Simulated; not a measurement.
Consider the atomization: `[CH3][AlH][Te][SiH3]` → Al• + C• + 7 H• + Si• + Te•.

Computed with an electronic-structure code on PBE0-D4/def2-TZVP structures; ΔE is electronic, products minus reactants. CBS: MP2 limit from def2 TZ/QZ plus the TZ coupled-cluster correction, frozen cores. This one scheme is used for every species, atoms too. Functionals use def2-TZVPP. B3LYP here is the variant with VWN-RPA as its local correlation; programs differ in this. Open shells (•) are unrestricted, without spin–orbit coupling. Spin–orbit coupling would lower the free atoms: a little for Al, C, Si; strongly for Te. def2 core potentials past Kr. For Te outer-core shells are correlated without core-valence functions, so the limit isn't a true one: a few kJ/mol of doubt a bond, and 10 to 20 or more in all where bonds break to atoms. One conformer a species, not always the lowest.

| level | ΔE (eV) |
| --- | --- |
| r2SCAN-D4 | 34.95 |
| PBE0-D4 | 34.67 |
| ωB97M-V | 34.83 |
| B3LYP | 34.35 |

What does CCSD(T)/CBS give? (Best estimate.)

Computed: +35.12 eV. The listed levels differ from it by -0.17, -0.45, -0.29, -0.77 eV.

Largest T1 diagnostic among the species: 0.018.

In def2-TZVPP, CCSD(T) changes the Hartree–Fock value by +7.76 eV (the triples alone add +0.41 eV) and MP2 changes it by +7.78 eV; breaking electron pairs costs correlation energy, which Hartree–Fock lacks. From PBE to PBE0 (25 % exact exchange), in def2-TZVPP and without D4, ΔE moves by −0.09 eV: exact exchange takes away binding that semilocal exchange gives to molecules.

For atomizations the MP2-based limit and the directly extrapolated one differ by several kJ/mol either way, and by 10 to 25 for some Ge, Se and Sn compounds, so smaller differences from it don't rank the levels.

Wall times of runs on species here (11 atoms): PBE0-D4/def2-TZVPP single point, 5.5 s; r2SCAN-D4/def2-TZVPP single point, 6.5 s; wB97M-V/def2-TZVPP single point, 18 s; PBE0-D4/def2-TZVP relaxation, 31 s; CCSD(T)/def2-TZVPP single point, 4.3 min. They ran on 4 threads of Arm Neoverse V1. The hosts were shared, so the times are rough. The program was a development build.
